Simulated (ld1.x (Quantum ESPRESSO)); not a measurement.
## Lr (Z = 103): TM semilocal pseudisation with PBE, scalar-relativistic reference atom.

ld1.x (Quantum ESPRESSO) 7.5 was run on this input:

```
&input
   title='Lr', zed=103., rel=1, dft='PBE', iswitch=3,
   config='[Rn] 5f14 6d1 7s0 7p0',
   nld=3, rlderiv=3.50, eminld=-8.0, emaxld=5.0, deld=0.04
 /
 &inputp
   pseudotype=1, tm=.true., lloc=0,
   nlcc=.false.,
   file_pseudopw='Lr.pp', file_wfcaegen='ae.wfc', file_wfcncgen='nc.wfc'
 /
3
6P  2  1   6.00   0.00  1.75  1.75  0.0
6D  3  2   1.00   0.00  3.20  3.20  0.0
6S  1  0   2.00   0.00  1.70  1.70  0.0
 &test
   configts(1)='6s2 6p6 6d1 7s0 7p0'
 /
```

Command:

```bash
ld1.x < Lr.in > Lr.out
```

Output (shortened: banner, matrices, multipoles, cross overlaps and the repeated all-electron block are left out):

```
Program LD1 v.7.5
     --------------------------- All-electron run ----------------------------

     Lr
     scalar relativistic calculation

     atomic number is103.00
     dft =PBE   lsd =0 sic =0 latt =0  beta=0.20 tr2=1.0E-14
     Exchange-correlation= PBE
                           (   1   4   3   4   0   0   0)
     mesh =1301 r(mesh) = 101.01520 a.u. xmin = -7.00 dx = 0.01250
     1 Ry =  13.60569312 eV, c = 137.03599908

     n l     nl                  e(Ry)          e(Ha)          e(eV)
     1 0     1S 1( 2.00)    -11345.6874     -5672.8437   -154365.9404
     2 0     2S 1( 2.00)     -2220.7570     -1110.3785    -30214.9386
     2 1     2P 1( 6.00)     -1752.3332      -876.1666    -23841.7080
     3 0     3S 1( 2.00)      -580.8061      -290.4030     -7902.2689
     3 1     3P 1( 6.00)      -454.2074      -227.1037     -6179.8066
     4 0     4S 1( 2.00)      -158.0923       -79.0462     -2150.9554
     4 1     4P 1( 6.00)      -117.0350       -58.5175     -1592.3424
     3 2     3D 1(10.00)      -364.6743      -182.3371     -4961.6463
     5 0     5S 1( 2.00)       -37.8283       -18.9141      -514.6796
     5 1     5P 1( 6.00)       -24.5690       -12.2845      -334.2781
     4 2     4D 1(10.00)       -82.9064       -41.4532     -1127.9996
     6 0     6S 1( 2.00)        -6.3218        -3.1609       -86.0120
     5 2     5D 1(10.00)       -12.7136        -6.3568      -172.9770
     4 3     4F 1(14.00)       -49.0677       -24.5339      -667.6002
     6 1     6P 1( 6.00)        -3.2863        -1.6431       -44.7121
     5 3     5F 1(14.00)        -1.9604        -0.9802       -26.6721
     6 2     6D 1( 1.00)        -1.0673        -0.5336       -14.5213
     7 0     7S 1( 0.00)        -1.2905        -0.6452       -17.5581
     7 1     7P 1( 0.00)        -0.8158        -0.4079       -11.0994

     final scf error:  6.0E-15 reached in  32 iterations

     Etot =  -75096.828584 Ry,  -37548.414292 Ha,-1021744.404222 eV

     Ekin =   94100.941789 Ry,   47050.470895 Ha, 1280308.536572 eV
     Encl = -195363.914118 Ry,  -97681.957059 Ha,-2658061.462802 eV
     Eh   =   27331.027758 Ry,   13665.513879 Ha,  371857.576415 eV
     Exc  =   -1164.884013 Ry,    -582.442007 Ha,  -15849.054406 eV

     normalization and overlap integrals

     s(1S/1S) =  1.000000  <r> =   0.0114  <r2> =    0.0002  r(max) =   0.0064
     s(2S/2S) =  1.000000  <r> =   0.0478  <r2> =    0.0027  r(max) =   0.0399
     s(2P/2P) =  1.000000  <r> =   0.0463  <r2> =    0.0026  r(max) =   0.0356
     s(3S/3S) =  1.000000  <r> =   0.1238  <r2> =    0.0176  r(max) =   0.1139
     s(3P/3P) =  1.000000  <r> =   0.1312  <r2> =    0.0200  r(max) =   0.1213
     s(4S/4S) =  1.000000  <r> =   0.2653  <r2> =    0.0794  r(max) =   0.2535
     s(4P/4P) =  1.000000  <r> =   0.2917  <r2> =    0.0966  r(max) =   0.2767
     s(3D/3D) =  1.000000  <r> =   0.1202  <r2> =    0.0169  r(max) =   0.0993
     s(5S/5S) =  1.000000  <r> =   0.5343  <r2> =    0.3191  r(max) =   0.5106
     s(5P/5P) =  1.000000  <r> =   0.6104  <r2> =    0.4182  r(max) =   0.5786
     s(4D/4D) =  1.000000  <r> =   0.3012  <r2> =    0.1042  r(max) =   0.2802
     s(6S/6S) =  1.000000  <r> =   1.1702  <r2> =    1.5307  r(max) =   1.0674
     s(5D/5D) =  1.000000  <r> =   0.7019  <r2> =    0.5595  r(max) =   0.6394
     s(4F/4F) =  1.000000  <r> =   0.2897  <r2> =    0.0972  r(max) =   0.2382
     s(6P/6P) =  1.000000  <r> =   1.5009  <r2> =    2.5390  r(max) =   1.3202
     s(5F/5F) =  1.000000  <r> =   0.9887  <r2> =    1.1900  r(max) =   0.7617
     s(6D/6D) =  1.000000  <r> =   2.4823  <r2> =    7.1687  r(max) =   1.9695
     s(7S/7S) =  1.000000  <r> =   3.0261  <r2> =   10.2234  r(max) =   2.6920
     s(7P/7P) =  1.000000  <r> =   4.0672  <r2> =   18.4395  r(max) =   3.6338

     ------------------------ End of All-electron run ------------------------

     --------------------- Generating NC pseudopotential ---------------------

      Generating local pot.: lloc=0, matching radius rcloc =   1.7000

      Wfc   6P  rcut= 1.760  Using Troullier-Martins method

      Wfc   6D  rcut= 3.207  Using Troullier-Martins method

     ------------------- End of pseudopotential generation -------------------

     Computing logarithmic derivative in   3.47829

       Warning: n=3, l=1 expected 1 nodes, found 0
       Setting wfc to zero for this iteration
       (This warning will only be printed once per wavefunction)

     Computing logarithmic derivative in   3.47829
     Computing the partial wave expansion
       no projector for channel:   0
     R is outside the sphere for l=    1 j= 0.00
     R is outside the sphere for l=    2 j= 0.00

     ---------------------- Testing the pseudopotential ----------------------

     Lr
     scalar relativistic calculation

     atomic number is103.00   valence charge is 11.00
     dft =PBE   lsd =0 sic =0 latt =0  beta=0.20 tr2=1.0E-14
     mesh =1301 r(mesh) = 101.01520 xmin = -7.00 dx = 0.01250

     n l     nl             e AE (Ry)        e PS (Ry)    De AE-PS (Ry)
     1 0     6S   1( 2.00)       -6.32176       -6.32176        0.00000
     2 1     6P   1( 6.00)       -3.28628       -3.28629        0.00001
     3 2     6D   1( 1.00)       -1.06729       -1.06729        0.00000
     2 0     7S   1( 0.00)       -1.29049       -1.39912        0.10863  !
     3 1     7P   1( 0.00)       -0.81579       -0.81579        0.00000

     eps = 9.9E-15  iter = 12

     Etot =  -75096.828584 Ry,  -37548.414292 Ha,-1021744.404222 eV
     Etotps =   -78.761062 Ry,     -39.380531 Ha,   -1071.598835 eV

     Ekin =      21.256785 Ry,      10.628392 Ha,     289.213292 eV
     Encl =    -144.726979 Ry,     -72.363489 Ha,   -1969.110863 eV
     Ehrt =      47.975541 Ry,      23.987770 Ha,     652.740486 eV
     Ecxc =      -8.924786 Ry,      -4.462393 Ha,    -121.427895 eV
     Epseu=       5.658377 Ry,       2.829189 Ha,      76.986145 eV

     ---------------------- End of pseudopotential test ----------------------
```

Generation and configuration tests took about 1.9 s on one core of a shared server CPU.
